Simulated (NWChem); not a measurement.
```tsv
	SMILES	formula	geometry optimised at
A	N[Se]I	NH2SeI	PBE0/def2-SVP
B	[NH2][Be][I]	BeNH2I	PBE0/def2-SVP
C	N[Te]I	NH2TeI	PBE0/def2-SVP
D	[NH2][Zn][I]	ZnNH2I	PBE0/def2-SVP
```

Question: Rank by static isotropic polarisability, lowest first, as NWChem gives it at CAM-B3LYP/def2-SVPD; def2 core potentials past Kr. Flexible species stand in one conformer each, which need not be the lowest.

Answer: B (58.9 bohr³), D (68.2 bohr³), A (78.0 bohr³), C (89.7 bohr³)
